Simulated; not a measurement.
Spin states of WF6, started from a rough parent molecule geometry. Each multiplicity (1, 3) was relaxed separately from this start (or a copy with other small noise):

```xyz
7

W     -0.0054    -0.0243     0.0128
F      1.1000    -0.4476    -1.3325
F     -1.1082     0.4349     1.3651
F     -1.1398     0.8161    -1.1937
F     -0.8851    -1.6016    -0.1989
F      0.8932     1.6040     0.1282
F      1.1454    -0.7814     1.2189
```

Charge 0. Energies are electronic, without zero-point terms. Runs at multiplicity 5 are not shown (unconverged, doubtful or too high), so this orders the listed states alone. The multiplicity alone is fixed; the spatial state is the one that the search reached.

Question: Which multiplicity is lowest with B3LYP (VWN5)/def2-TZVP with def2 ECPs (unrestricted), and by how much?

Answer: Singlet < triplet. The singlet lies lowest; the triplet follows 105.2 kcal/mol above it.

```tsv
state	ΔE (kcal/mol)	<S²>	point group	bonding	Hessian
singlet	0.0	0.00	Oh	same bonds, octahedral	minimum
triplet	105.2	2.01	C2v	same bonds, six-coordinate with largest angles of 167° and 166°	minimum
```

- singlet: distances W1–F2 1.846 Å, W1–F3 1.846 Å, W1–F4 1.846 Å, W1–F5 1.846 Å, W1–F6 1.846 Å, W1–F7 1.846 Å; angles at W1 90, 90, 90, 90, 90, 90, 90, 90, 90, 90, 90, 90, 180, 180, 180°.
- triplet: distances W1–F2 1.867 Å, W1–F3 2.066 Å, W1–F4 1.837 Å, W1–F5 2.066 Å, W1–F6 1.867 Å, W1–F7 1.837 Å; angles at W1 58, 84, 84, 84, 84, 87, 95, 95, 95, 95, 108, 108, 166, 166, 167°.

Spin–orbit coupling is left out, which matters for heavy atoms.
